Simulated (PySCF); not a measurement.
Electronic structure of Po+ (polonium, charge +1) at the PW91 level

Configuration: [Xe] 4f14 5d10 6s2 6p2 6d1, one real determinant (an excited configuration). Calculation: PySCF 2.14, in aug-cc-pwCVTZ-DK3 (11s10p8d5f1g, 125 functions); the spin-free X2C one-electron Hamiltonian (Gaussian nucleus).

```json
{
 "Total energy": "-22197.05 hartree",
 "One-electron energy": "-30278.98 hartree",
 "Hartree (Coulomb) energy": "8496.70 hartree",
 "Exchange-correlation energy": "-414.76 hartree",
 "⟨S²⟩": "3.7509",
 "⟨L²⟩": "7.870",
 "Sum of ⟨r⟩": "48.83 bohr",
 "Sum of ⟨r²⟩": "73.81 bohr²",
 "Traceless quadrupole moment −½Σ⟨3z² − r²⟩ along its main axis": "0.210 e·bohr²",
 "Langevin diamagnetic susceptibility": "-58.5 ×10⁻⁶ cm³/mol"
}
```

```tsv
shell	electrons	mean orbital energy (eV)	spread (eV)	rms radius, mean of both spins (bohr)
1s α	1	-92844.7	0	0.0175
1s β	1	-92844.7	0	0.0175
2s α	1	-16767.6	0	0.0706
2s β	1	-16767.6	0	0.0706
2p α	3	-14393.2	0.027	0.0653
2p β	3	-14393.2	0.047	0.0653
3s α	1	-4080.8	0	0.180
3s β	1	-4080.7	0	0.180
3p α	3	-3400.5	0.074	0.183
3p β	3	-3400.4	0.091	0.183
3d α	5	-2689.6	0.067	0.168
3d β	5	-2689.6	0.076	0.168
4s α	1	-958.07	0	0.393
4s β	1	-958.03	0	0.393
4p α	3	-733.49	0.156	0.420
4p β	3	-733.45	0.181	0.420
4d α	5	-469.74	0.151	0.445
4d β	5	-469.69	0.171	0.445
4f α	7	-185.04	0.164	0.468
4f β	7	-184.98	0.193	0.468
5s α	1	-182.82	0	0.857
5s β	1	-182.69	0	0.857
5p α	3	-118.44	0.364	0.975
5p β	3	-118.30	0.436	0.975
5d α	5	-44.833	0.387	1.25
5d β	5	-44.520	0.540	1.25
6s α	1	-28.007	0	2.11
6s β	1	-26.565	0	2.11
6p α	2	-15.744	0	2.69
6d α	1	-5.534	0	4.53
```

⟨L²⟩ = 7.87 against 12 for a pure F term, so this real determinant mixes terms. Spin-orbit coupling is strong in this species (close to jj coupling), so the high-spin LS determinant is a model state, not a physical level. The outer electron is Rydberg-like, and this basis confines it to a smaller radius and binds it less than a complete one would.

Densities and radii are taken from the X2C orbitals without a picture-change correction, which distorts them close to the nucleus.
